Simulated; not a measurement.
Values are calculated unless marked as measured or tabulated.
Problem. Species: No IV. Configuration: [Rn] 5f13. Code: a radial shooting solver on a logarithmic mesh with Libxc functionals. Model: Dirac Kohn-Sham, PBEsol, spin-unpolarised, spherical densities, finite nucleus; open shells are shared between the two j in proportion to 2j + 1; Fermi nuclear charge, rms radius 5.9 fm (estimated from 0.836 A^(1/3) + 0.57 fm).

Spin-orbit splittings of the eigenvalues, e(l+1/2) - e(l-1/2), with zeta = 2 splitting/(2l+1) and mean radii in bohr:

shell  occ.  splitting (eV)  zeta (eV)  <r> j=l-1/2  <r> j=l+1/2
2p        6               ?          ?      0.03805      0.04974
3p        6            1533       1022       0.1169       0.1378
3d       10           290.0      116.0       0.1180       0.1240
4p        6           420.0      280.0       0.2666       0.3061
4d       10           73.68      29.47       0.2992       0.3104
4f       14           20.71      5.918       0.2921       0.2974
5p        6           111.0      73.97       0.5608       0.6434
5d       10           16.31      6.525       0.6996       0.7275
5f       13           2.468     0.7051       0.9936        1.025
6p        6           17.71      11.81        1.320        1.577
6d        0           1.229     0.4914        2.203        2.310

Estimate the 2p splitting.

Solution. 6483 eV (zeta = 4322 eV).

Timing: the run behind this took 0.28 s (wall time) on one thread (processor not recorded).
